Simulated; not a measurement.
An input meant for cis-[FeBr2(NCMe)4]+ (C₈H₁₂Br₂FeN₄⁺) (charge 1, sextet).

```yaml
crystal:
  periodic: [false, false, false]
  atoms:
    - {symbol: Fe, position_ang: [0.842477, -0.001788, 0.836188]}
    - {symbol: Br, position_ang: [0.565818, -0.004610, 3.188669]}
    - {symbol: N, position_ang: [0.652443, 0.001442, -1.391268]}
    - {symbol: C, position_ang: [0.790043, 0.000627, -2.549711]}
    - {symbol: C, position_ang: [0.994973, -0.000450, -3.985819]}
    - {symbol: H, position_ang: [2.080149, -0.042402, -4.209445]}
    - {symbol: H, position_ang: [0.572386, 0.920342, -4.434904]}
    - {symbol: H, position_ang: [0.500249, -0.879636, -4.444580]}
    - {symbol: Br, position_ang: [3.193081, -0.004438, 0.545099]}
    - {symbol: N, position_ang: [-1.386317, 0.000854, 0.659393]}
    - {symbol: C, position_ang: [-2.544110, 0.003372, 0.802445]}
    - {symbol: C, position_ang: [-3.979392, 0.007107, 1.013289]}
    - {symbol: H, position_ang: [-4.198689, 0.063424, 2.098712]}
    - {symbol: H, position_ang: [-4.429975, -0.919344, 0.604875]}
    - {symbol: H, position_ang: [-4.440351, 0.879512, 0.508678]}
    - {symbol: N, position_ang: [0.696223, 2.131300, 0.693263]}
    - {symbol: C, position_ang: [0.797566, 3.288377, 0.798463]}
    - {symbol: C, position_ang: [0.947219, 4.721771, 0.952777]}
    - {symbol: H, position_ang: [1.970395, 5.027569, 0.654765]}
    - {symbol: H, position_ang: [0.785369, 5.003618, 2.012799]}
    - {symbol: H, position_ang: [0.212142, 5.259275, 0.320969]}
    - {symbol: N, position_ang: [0.692161, -2.134136, 0.686120]}
    - {symbol: C, position_ang: [0.792844, -3.291804, 0.785254]}
    - {symbol: C, position_ang: [0.941858, -4.726035, 0.932372]}
    - {symbol: H, position_ang: [0.754649, -5.016536, 1.985855]}
    - {symbol: H, position_ang: [1.972837, -5.027129, 0.657325]}
    - {symbol: H, position_ang: [0.223959, -5.260278, 0.278416]}
basis:
  gaussian: {orbitals: def2-mTZVPP, final_grid: {core_spheres: 20, valence_spheres: 16, degree: 47}}
total_charge: 1
magnetization: {spin_polarized: true, initial_magnetization: 5}
hamiltonian: {xc: {name: wB97X}}
outputs: {forces: true}
output: {forces: true}
```

```sh
$ dft run in.yaml --threads 8 --pin off --events-out ev --progress --plain --max-ram 19148MiB
```

Output, abridged:

```
Error: YAML parse error: error: line 36 column 1: unknown field `outputs`, expected one of crystal, accuracy, basis, kpoints, hamiltonian, magnetization, projection, total_charge, correlation, batch, efield, external_charges, scf, relax, neb, saddle, md, ramp, phonons, dielectric, real_time, elastic, magnetic_configurations, gw, evaluate, workflow, output, checkpoint, execution
34 | magnetization: {spin_polarized: true, initial_magnetization: 5}
35 | hamiltonian: {xc: {name: wB97X}}
36 | outputs: {forces: true}
37 | output: {forces: true}
```

In this input the input holds a key that doesn't belong there. The input was rejected before any iteration.

Timing: the calculation behind this (27 atoms in its input) lasted 0.05 s of wall time on 8 threads of Intel Xeon 6975P-C. The host was shared, so the time is rough. The program was a development build.
